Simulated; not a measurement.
Start from `NC(=O)[SiH2]F` and change one atom or group to get `NC(=O)CCl`.

PBE0-D4/def2-TZVP geometries, multiplicity 1. Each molecule was computed in one conformer, which needn't be the lowest.

```tsv
property	`NC(=O)[SiH2]F`
zero-point energy (PBE0-D4/def2-TZVP) / kJ/mol	147.8
LUMO energy (B3LYP/def2-TZVPP) / eV	-0.68
HOMO energy (PBE0/def2-TZVPP) / eV	-7.35
size of the dipole moment (B3LYP/def2-TZVPP) / D	2.55
LUMO energy (ωB97M-V/def2-TZVPP) / eV	1.76
size of the dipole moment (PBE/def2-TZVPP) / D	2.53
```

Task: What does the change do to each property? (Best estimate.)

Result: The calculation gave: 
| property | `NC(=O)CCl` | shift |
| --- | --- | --- |
| zero-point energy (PBE0-D4/def2-TZVP) / kJ/mol | 172.7 | 24.9 |
| LUMO energy (B3LYP/def2-TZVPP) / eV | 0.13 | 0.81 |
| HOMO energy (PBE0/def2-TZVPP) / eV | -7.68 | -0.33 |
| size of the dipole moment (B3LYP/def2-TZVPP) / D | 2.23 | -0.32 |
| LUMO energy (ωB97M-V/def2-TZVPP) / eV | 2.39 | 0.63 |
| size of the dipole moment (PBE/def2-TZVPP) / D | 2.14 | -0.39 |

With PBE0 the HOMO falls by 0.33 eV and the LUMO rises by 0.85 eV, so the gap widens by about 1.18 eV. PBE moves the HOMO by -0.24 eV and ωB97M-V by -0.36 eV. Dipoles are sizes alone; their direction can turn.

B3LYP here is the variant with VWN-RPA as its local correlation; programs differ in this.

Positive LUMOs are unbound, so they and the gaps depend on the basis.

Wall-clock times of runs on species here (9 atoms): PBE0-D4/def2-TZVPP single point (2 runs), 4.4 to 4.7 s each; B97M-V/def2-TZVPP single point (2 runs), 14 to 15 s each; PBE0-D4/def2-TZVP relaxation (2 runs), 42 to 50 s each; PBE0-D4/def2-TZVP vibrational analysis (2 runs), 3.2 to 3.4 min each. They ran on 2 threads of Arm Neoverse V1. The hosts were shared, so the times are rough. The program was a development build.
